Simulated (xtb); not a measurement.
H$_{2}$Ga, charge +1, singlet, at a GFN2-xTB geometry (such geometries of metal compounds can be far from the true shape); GFN2-xTB in xtb.

A correct input:

The xtb input:
```
$ xtb mol.xyz --gfn 2 --chrg 1 --uhf 0 --json

# file mol.xyz
3

Ga     0.00000000     0.00000000     0.00000000
H     -0.00000000    -0.00000000    -1.56355402
H      0.00000000     0.00000000     1.56355402
```

It converges to -1.69362 Eh.

Edit:
```diff
-$ xtb mol.xyz --gfn 2 --chrg 1 --uhf 0 --json
+$ xtb mol.xyz --gfn 2 --chrg 1 --uhf 1 --json
```

**Question.** What does the program do after this edit?

**Answer.** --uhf was given the multiplicity, not the number of unpaired electrons. The program accepts it and gives the same energy as the correct input, -1.69362 Eh, so here the slip does no harm.

Edit:
```diff
 # file mol.xyz
-3
+2
```

**Question.** Predict the outcome of the edited job.

**Answer.** The first line of the XYZ file counts one atom too few. The run ends without an error, but with the wrong result: -1.18919 Eh against -1.69362 Eh for the correct input (316.5 kcal/mol). Signs: gap 5.08 eV in place of 3.19 eV; gradient norm 0.045 Eh/bohr in place of 0.000 Eh/bohr.

Edit:
```diff
 # file mol.xyz
-3
+4
```

**Question.** What does the program do after this edit?

**Answer.** The first line of the XYZ file counts one atom too many. The program stops before any SCF cycle: `-1- Error: Atom number missmatch in xyz file`.

Edit:
```diff
-$ xtb mol.xyz --gfn 2 --chrg 1 --uhf 0 --json
+$ xtb mol.xyz --gfn 2 --chrg 2 --uhf 0 --json
```

**Question.** What does the program do after this edit?

**Answer.** The charge was typed as 2. The run ends without an error, but with the wrong result: -0.88255 Eh against -1.69362 Eh for the correct input (509.0 kcal/mol). Signs: gap 3.60 eV in place of 3.19 eV; gradient norm 0.039 Eh/bohr in place of 0.000 Eh/bohr.
